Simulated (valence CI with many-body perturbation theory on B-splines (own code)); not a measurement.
Valence orbitals of Db81+

Method: valence CI with perturbative core correlation (CI+MBPT): six valence electrons over a frozen Dirac-Fock core [Ar], radial functions for each j: 7 s, 7 p, 8 d, 6 f, 4 g, 1 h, with the one-electron correlation potential Σ1, the two-electron term Σ2, the three-electron term Σ3, Breit, model QED; selected CI, second order for the rest, scaled by the run's own slope (own B-spline code, finite nucleus).

The last digits are not significant, and no measured levels were compared; by estimate large intervals hold to a few tenths of a per cent, small ones and those within an open d or f shell to about a per cent. Among the levels kept, up to 400 cm⁻¹ of a level comes from second order outside the variational space, and about a tenth of that is noise between levels of different J, which matters for small intervals. The list stops below the first excitations out of the core. Only levels of the ground parity were solved; by the run's estimate the other parity begins above the list, which can be wrong where configurations are misplaced.

These are the spectroscopic orbitals of the CI (the correlating ones are not listed), shaped by the core and the other valence electrons. h is the expectation value of the core's Dirac-Fock operator, without the valence repulsion; Σ1 is computed up to l = 3 at one energy for each symmetry, that of its lowest orbital but kept below the first core excitation, so for empty shells it is not the orbital's own correlation shift; Breit and QED include the response of the core, and the two lowest orbitals of each symmetry also the frequency dependence of Breit exchange, which makes a step in that column.

```csv
Orbital,h (hartree),Σ1 (cm⁻¹),Breit (cm⁻¹),QED (cm⁻¹),⟨r⟩ (bohr)
4s1/2,-296.74,-10105,66929,52040,0.2266
5s1/2,-181.44,-3782,31644,25485,0.3715
6s1/2,-122.23,-1879,17056,14162,0.5537
4p1/2,-291.06,-12111,105738,10659,0.2202
5p1/2,-178.63,-4451,51168,5281,0.3667
6p1/2,-120.66,-2217,27386,2953,0.5506
4p3/2,-261.94,-9588,45936,11266,0.2471
5p3/2,-164.39,-3835,23282,5788,0.4001
6p3/2,-112.65,-1968,15526,3310,0.5910
3d3/2,-466.98,-24230,117458,-5229,0.1075
4d3/2,-254.95,-12297,44957,-1080,0.2293
5d3/2,-160.95,-4891,22259,-401,0.3865
3d5/2,-452.4,-17469,63268,1453,0.1129
4d5/2,-249.13,-10719,24689,1304,0.2359
5d5/2,-158.02,-4145,12276,766,0.3946
4f5/2,-243.16,-28870,9132,-1729,0.2068
5f5/2,-155.24,-11209,4098,-822,0.3679
4f7/2,-240.88,-19163,2474,-441,0.2099
5f7/2,-154.04,-7515,1347,-167,0.3715
5g7/2,-152.4,,840,-288,0.3294
5g9/2,-151.78,,80.6,44.9,0.3314
```

Among the shells of the start configuration 3d6, Σ1 is largest in size for 3d3/2, where it is 0.024 % of h.

Lowest root of each symmetry, sizes in configuration state functions:

```json
{"J": "0", "Parity": "even", "Roots": "2", "Reference": "26", "Variational": "13114", "Second order": "47039", "Change by selected CI (cm⁻¹)": "-45653", "Change by second order (cm⁻¹)": "-6"}
{"J": "1", "Parity": "even", "Roots": "2", "Reference": "60", "Variational": "30330", "Second order": "117347", "Change by selected CI (cm⁻¹)": "-37334", "Change by second order (cm⁻¹)": "-16"}
{"J": "2", "Parity": "even", "Roots": "3", "Reference": "86", "Variational": "29430", "Second order": "156525", "Change by selected CI (cm⁻¹)": "-39488", "Change by second order (cm⁻¹)": "-141"}
{"J": "3", "Parity": "even", "Roots": "3", "Reference": "88", "Variational": "27982", "Second order": "48874", "Change by selected CI (cm⁻¹)": "-35212", "Change by second order (cm⁻¹)": "-303"}
{"J": "4", "Parity": "even", "Roots": "3", "Reference": "77", "Variational": "29143", "Second order": "187956", "Change by selected CI (cm⁻¹)": "-37345", "Change by second order (cm⁻¹)": "-224"}
{"J": "5", "Parity": "even", "Roots": "1", "Reference": "52", "Variational": "27386", "Second order": "40864", "Change by selected CI (cm⁻¹)": "-35824", "Change by second order (cm⁻¹)": "-211"}
{"J": "6", "Parity": "even", "Roots": "1", "Reference": "31", "Variational": "27605", "Second order": "27231", "Change by selected CI (cm⁻¹)": "-35064", "Change by second order (cm⁻¹)": "-83"}
```

The calculation behind this took 3.7 min (wall time) on one thread of Intel Xeon at 2.3 GHz. The host was shared with other jobs.
